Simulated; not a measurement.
Geometry optimisation, RKS PBE/def2-SVP.

Input file:

```yaml
crystal:
  periodic: [false, false, false]
  atoms:
    - { symbol: "N", position_ang: [-0.212, 0.5556, 1.4398] }
    - { symbol: C, position_ang: [-0.4464, -0.6462, 0.6834] }
    - { symbol: O, position_ang: [0.6968, -1.415, 0.6801] }
    - { symbol: Al, position_ang: [0.5044, -0.7654, -1.0396] }
    - { symbol: O, position_ang: [0.9413, 0.2978, -2.4454] }
    - { symbol: H, position_ang: [0.6945, 1.0091, 1.2572] }
    - { symbol: H, position_ang: [-0.9202, 1.2932, 1.0525] }
    - { symbol: H, position_ang: [-0.50485, -0.06163, 2.22393] }
    - { symbol: H, position_ang: [0.1299, 0.843, -2.6035] }
basis:
  gaussian: { orbitals: def2-SVP }
hamiltonian:
  xc: pbe
relax:
  f_tol: 0.02
  max_steps: 50
output:
  orbitals: {}
```

Run as:

```bash
$ dft run input.yaml --threads 2 --pin off --max-ram 3072MiB --backend cpu --events-out ev --progress --plain --runs-dir out
```

**Question.** Where does it end, and by what steps?

**Answer.** It did not converge within its limit. After 49 steps the energy has fallen by 4.923 eV; Al4 moved furthest, 2.56 Å. Parted: N1–C2, C2–Al4, O3–Al4. Joined: N1–Al4.

```json
{"step": "0", "energy less start (eV)": "0.0000", "largest force component (eV/Å)": "3.996", "accepted": "yes"}
{"step": "2", "energy less start (eV)": "-1.2442", "largest force component (eV/Å)": "0.940", "accepted": "yes"}
{"step": "4", "energy less start (eV)": "-1.3420", "largest force component (eV/Å)": "0.416", "accepted": "yes"}
{"step": "6", "energy less start (eV)": "-1.5126", "largest force component (eV/Å)": "1.150", "accepted": "yes"}
{"step": "8", "energy less start (eV)": "-1.8911", "largest force component (eV/Å)": "0.810", "accepted": "yes"}
{"step": "10", "energy less start (eV)": "-2.0001", "largest force component (eV/Å)": "0.723", "accepted": "yes"}
{"step": "12", "energy less start (eV)": "-2.1547", "largest force component (eV/Å)": "1.901", "accepted": "yes"}
{"step": "14", "energy less start (eV)": "-2.7095", "largest force component (eV/Å)": "1.729", "accepted": "yes"}
{"step": "16", "energy less start (eV)": "-3.4170", "largest force component (eV/Å)": "2.118", "accepted": "yes"}
{"step": "18", "energy less start (eV)": "-3.8025", "largest force component (eV/Å)": "1.228", "accepted": "yes"}
{"step": "20", "energy less start (eV)": "-4.0807", "largest force component (eV/Å)": "0.612", "accepted": "yes"}
{"step": "22", "energy less start (eV)": "-4.1745", "largest force component (eV/Å)": "1.145", "accepted": "yes"}
{"step": "24", "energy less start (eV)": "-4.2728", "largest force component (eV/Å)": "0.675", "accepted": "yes"}
{"step": "26", "energy less start (eV)": "-4.3076", "largest force component (eV/Å)": "0.920", "accepted": "yes"}
{"step": "28", "energy less start (eV)": "-4.3673", "largest force component (eV/Å)": "0.469", "accepted": "yes"}
{"step": "30", "energy less start (eV)": "-4.4815", "largest force component (eV/Å)": "0.525", "accepted": "yes"}
{"step": "32", "energy less start (eV)": "-4.6468", "largest force component (eV/Å)": "1.266", "accepted": "yes"}
{"step": "34", "energy less start (eV)": "-4.7844", "largest force component (eV/Å)": "0.683", "accepted": "yes"}
{"step": "36", "energy less start (eV)": "-4.8055", "largest force component (eV/Å)": "1.747", "accepted": "yes"}
{"step": "38", "energy less start (eV)": "-4.8558", "largest force component (eV/Å)": "0.413", "accepted": "yes"}
{"step": "40", "energy less start (eV)": "-4.8825", "largest force component (eV/Å)": "0.590", "accepted": "yes"}
{"step": "42", "energy less start (eV)": "-4.8935", "largest force component (eV/Å)": "0.320", "accepted": "yes"}
{"step": "44", "energy less start (eV)": "-4.9051", "largest force component (eV/Å)": "0.459", "accepted": "yes"}
{"step": "46", "energy less start (eV)": "-4.7857", "largest force component (eV/Å)": "3.026", "accepted": "no"}
{"step": "48", "energy less start (eV)": "-4.9220", "largest force component (eV/Å)": "0.197", "accepted": "yes"}
{"step": "49", "energy less start (eV)": "-4.9226", "largest force component (eV/Å)": "0.195", "accepted": "yes"}
```

```xyz
9
Properties=species:S:1:pos:R:3
N -0.188 1.245 1.112
C -0.180 -2.210 0.276
O 0.458 -2.976 -0.289
Al -0.496 1.587 -1.059
O 0.675 0.231 -1.129
H 0.037 2.043 1.722
H -0.951 0.715 1.562
H 0.629 0.613 1.058
H 0.899 -0.138 -2.004
```

The run took 100 s on 2 threads of Arm Neoverse V1, on a shared host, peak memory 0.17 GiB.
